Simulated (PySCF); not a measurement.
Isomers of C5H10FPSi.

All values: PBE0/pcSseg-1 (PySCF) at GFN2-xTB geometries, gas phase, one conformer each.

Problem. Rank by LUMO energy, highest first.
A. `[CH3:1][C:2]#[C:3][Si@H:4]([PH2:5])[CH2:6][CH2:7][F:8]` with C3–Si4–P5–H 55° and -38°, C3–Si4–C6–C7 -175°, Si4–C6–C7–F8 62°
B. `[F:1][CH2:2][C:3]1=[CH:4][CH2:5][Si@@H:6]([PH2:7])[CH2:8]1` with F1–C2–C3–C4 4°, C5–Si6–P7–H 167° and 74°
C. `[CH2:1]=[CH:2][C@@H:3]1[CH2:4][Si@H:5]([PH2:6])[C@@H:7]1[F:8]` with C1–C2–C3–C4 -123°, C4–Si5–P6–H -147° and 120°, C2–C3–C4–Si5 -135°, C3–C4–Si5–P6 118°, C4–Si5–C7–F8 105°, C2–C3–C7–Si5 134°
D. `[CH3:1][C@@H:2]1[CH:3]=[C:4]([F:5])[Si@@H:6]([PH2:7])[CH2:8]1` with C4–Si6–P7–H -166° and -73°, C1–C2–C3–C4 -103°, C3–C4–Si6–P7 -123°, C4–Si6–C8–C2 18°, C1–C2–C8–Si6 97°
E. `[CH2:1]=[CH:2]/[CH:3]=[C:4](/[F:5])[Si@@H:6]([CH3:7])[PH2:8]` with C1–C2–C3–C4 178°, C3–C4–Si6–C7 -72°, C4–Si6–P8–H 143° and 50°

Solution. B (0.40 eV), A (0.00 eV), D (-0.16 eV), C (-0.36 eV), E (-1.17 eV).

Problem. Rank by the highest IAO charge on any atom, highest value first.
A. `[CH3:1][C:2]#[C:3][Si@H:4]([PH2:5])[CH2:6][CH2:7][F:8]` with C3–Si4–P5–H 55° and -38°, C3–Si4–C6–C7 -175°, Si4–C6–C7–F8 62°
B. `[CH3:1][C:2]1=[CH:3][Si@:4]([F:5])([PH2:6])[CH2:7][CH2:8]1` with C3–Si4–P6–H 58° and -35°, C2–C3–Si4–F5 -121°, C3–Si4–C7–C8 14°, Si4–C7–C8–C2 -17°, C1–C2–C8–C7 -168°
C. `[CH2:1]=[CH:2][C@@H:3]1[CH2:4][Si@@H:5]([PH2:6])[C@H:7]1[F:8]` with C1–C2–C3–C4 -126°, C4–Si5–P6–H -127° and 140°, C2–C3–C4–Si5 -133°, C3–C4–Si5–P6 -97°, C4–Si5–C7–F8 -126°, C2–C3–C7–Si5 133°
D. `[CH2:1]=[CH:2]/[CH:3]=[C:4](/[F:5])[Si@@H:6]([CH3:7])[PH2:8]` with C1–C2–C3–C4 178°, C3–C4–Si6–C7 -72°, C4–Si6–P8–H 143° and 50°
E. `[CH3:1][C@@H:2]1[CH:3]=[C:4]([F:5])[Si@@H:6]([PH2:7])[CH2:8]1` with C4–Si6–P7–H -166° and -73°, C1–C2–C3–C4 -103°, C3–C4–Si6–P7 -123°, C4–Si6–C8–C2 18°, C1–C2–C8–Si6 97°
F. `[CH3:1][P:2]1[CH2:3][CH2:4][C:5]([F:6])=[C:7]1[SiH3:8]` with C1–P2–C3–C4 82°, P2–C3–C4–C5 16°, C3–C4–C5–F6 169°, C1–P2–C7–C5 -91°

Solution. B (+1.140 e), A (+0.746 e), D (+0.717 e), E (+0.690 e), C (+0.670 e), F (+0.609 e).

Problem. Rank by HOMO–LUMO gap, highest first.
A. `[F:1][CH2:2][C:3]1=[CH:4][CH2:5][Si@@H:6]([PH2:7])[CH2:8]1` with F1–C2–C3–C4 4°, C5–Si6–P7–H 167° and 74°
B. `[CH3:1][C:2]#[C:3][Si@H:4]([PH2:5])[CH2:6][CH2:7][F:8]` with C3–Si4–P5–H 55° and -38°, C3–Si4–C6–C7 -175°, Si4–C6–C7–F8 62°
C. `[CH2:1]=[CH:2]/[CH:3]=[C:4](\[F:5])[Si@@H:6]([CH3:7])[PH2:8]` with C1–C2–C3–C4 180°, C3–C4–Si6–C7 -128°, C4–Si6–P8–H -175° and -82°
D. `[CH3:1][C:2]1=[CH:3][Si@:4]([F:5])([PH2:6])[CH2:7][CH2:8]1` with C3–Si4–P6–H 58° and -35°, C2–C3–Si4–F5 -121°, C3–Si4–C7–C8 14°, Si4–C7–C8–C2 -17°, C1–C2–C8–C7 -168°
E. `[CH3:1][P:2]1[CH2:3][CH2:4][C:5]([F:6])=[C:7]1[SiH3:8]` with C1–P2–C3–C4 82°, P2–C3–C4–C5 16°, C3–C4–C5–F6 169°, C1–P2–C7–C5 -91°
F. `[CH2:1]=[CH:2][C@@H:3]1[CH2:4][Si@H:5]([PH2:6])[C@@H:7]1[F:8]` with C1–C2–C3–C4 -123°, C4–Si5–P6–H -147° and 120°, C2–C3–C4–Si5 -135°, C3–C4–Si5–P6 118°, C4–Si5–C7–F8 105°, C2–C3–C7–Si5 134°

Solution. A (7.49 eV), B (7.18 eV), F (7.04 eV), D (6.89 eV), E (6.33 eV), C (5.63 eV).

All values together:

| SMILES | μ (D) | HOMO (eV) | LUMO (eV) | lowest IAO charge (e) | highest IAO charge (e) | lowest Hirshfeld charge (e) | highest Hirshfeld charge (e) |
| --- | --- | --- | --- | --- | --- | --- | --- |
| C[C@@H]1C=C(F)[Si@@H](P)C1 | 2.10 | -7.17 | -0.16 | -0.535 (C) | +0.690 (Si) | -0.159 (C) | +0.298 (Si) |
| CP1CCC(F)=C1[SiH3] | 1.93 | -6.59 | -0.27 | -0.610 (C) | +0.609 (Si) | -0.182 (C) | +0.298 (Si) |
| FCC1=CC[Si@@H](P)C1 | 1.75 | -7.09 | 0.40 | -0.550 (C) | +0.723 (Si) | -0.165 (C) | +0.324 (Si) |
| C=C/C=C(/F)[Si@@H](C)P | 0.97 | -6.68 | -1.17 | -0.710 (C) | +0.717 (Si) | -0.212 (C) | +0.314 (Si) |
| C=C[C@@H]1C[Si@@H](P)[C@@H]1F | 1.64 | -7.47 | -0.22 | -0.537 (C) | +0.670 (Si) | -0.164 (C) | +0.301 (Si) |
| C=C/C=C(\F)[Si@@H](C)P | 1.47 | -6.76 | -1.13 | -0.713 (C) | +0.727 (Si) | -0.212 (C) | +0.312 (Si) |
| C=C[C@@H]1C[Si@H](P)[C@@H]1F | 2.16 | -7.40 | -0.36 | -0.537 (C) | +0.671 (Si) | -0.168 (C) | +0.299 (Si) |
| C[C@@H]1C=C(F)[Si@H](P)C1 | 1.86 | -7.15 | -0.23 | -0.535 (C) | +0.693 (Si) | -0.159 (C) | +0.301 (Si) |
| C=C[C@@H]1C[Si@@H](P)[C@H]1F | 1.98 | -7.32 | -0.40 | -0.539 (C) | +0.670 (Si) | -0.166 (C) | +0.302 (Si) |
| CC1=C[Si@](F)(P)CC1 | 3.12 | -7.24 | -0.34 | -0.568 (C) | +1.140 (Si) | -0.216 (F) | +0.391 (Si) |
| CC#C[Si@H](P)CCF | 3.33 | -7.19 | 0.00 | -0.550 (C) | +0.746 (Si) | -0.192 (C) | +0.321 (Si) |

Conformers: `[CH3:1][C@@H:2]1[CH:3]=[C:4]([F:5])[Si@@H:6]([PH2:7])[CH2:8]1` with C4–Si6–P7–H -166° and -73°, C1–C2–C3–C4 -103°, C3–C4–Si6–P7 -123°, C4–Si6–C8–C2 18°, C1–C2–C8–Si6 97°; `[CH3:1][P:2]1[CH2:3][CH2:4][C:5]([F:6])=[C:7]1[SiH3:8]` with C1–P2–C3–C4 82°, P2–C3–C4–C5 16°, C3–C4–C5–F6 169°, C1–P2–C7–C5 -91°; `[F:1][CH2:2][C:3]1=[CH:4][CH2:5][Si@@H:6]([PH2:7])[CH2:8]1` with F1–C2–C3–C4 4°, C5–Si6–P7–H 167° and 74°; `[CH2:1]=[CH:2]/[CH:3]=[C:4](/[F:5])[Si@@H:6]([CH3:7])[PH2:8]` with C1–C2–C3–C4 178°, C3–C4–Si6–C7 -72°, C4–Si6–P8–H 143° and 50°; `[CH2:1]=[CH:2][C@@H:3]1[CH2:4][Si@@H:5]([PH2:6])[C@@H:7]1[F:8]` with C1–C2–C3–C4 -130°, C4–Si5–P6–H -98° and 169°, C2–C3–C4–Si5 -101°, C3–C4–Si5–P6 -122°, C4–Si5–C7–F8 131°, C2–C3–C7–Si5 102°; `[CH2:1]=[CH:2]/[CH:3]=[C:4](\[F:5])[Si@@H:6]([CH3:7])[PH2:8]` with C1–C2–C3–C4 180°, C3–C4–Si6–C7 -128°, C4–Si6–P8–H -175° and -82°; `[CH2:1]=[CH:2][C@@H:3]1[CH2:4][Si@H:5]([PH2:6])[C@@H:7]1[F:8]` with C1–C2–C3–C4 -123°, C4–Si5–P6–H -147° and 120°, C2–C3–C4–Si5 -135°, C3–C4–Si5–P6 118°, C4–Si5–C7–F8 105°, C2–C3–C7–Si5 134°; `[CH3:1][C@@H:2]1[CH:3]=[C:4]([F:5])[Si@H:6]([PH2:7])[CH2:8]1` with C4–Si6–P7–H 75° and 168°, C1–C2–C3–C4 -102°, C3–C4–Si6–P7 103°, C4–Si6–C8–C2 19°, C1–C2–C8–Si6 95°; `[CH2:1]=[CH:2][C@@H:3]1[CH2:4][Si@@H:5]([PH2:6])[C@H:7]1[F:8]` with C1–C2–C3–C4 -126°, C4–Si5–P6–H -127° and 140°, C2–C3–C4–Si5 -133°, C3–C4–Si5–P6 -97°, C4–Si5–C7–F8 -126°, C2–C3–C7–Si5 133°; `[CH3:1][C:2]1=[CH:3][Si@:4]([F:5])([PH2:6])[CH2:7][CH2:8]1` with C3–Si4–P6–H 58° and -35°, C2–C3–Si4–F5 -121°, C3–Si4–C7–C8 14°, Si4–C7–C8–C2 -17°, C1–C2–C8–C7 -168°; `[CH3:1][C:2]#[C:3][Si@H:4]([PH2:5])[CH2:6][CH2:7][F:8]` with C3–Si4–P5–H 55° and -38°, C3–Si4–C6–C7 -175°, Si4–C6–C7–F8 62°.

Run times: 11 timed runs behind this (PBE0/pcSseg-1 NMR shielding; inputs of 18 atoms) needed 33 s to 2.5 min of wall time each (median 40 s), on one thread of various Arm Neoverse and Intel Xeon processors. The hosts were shared, so the times are rough.
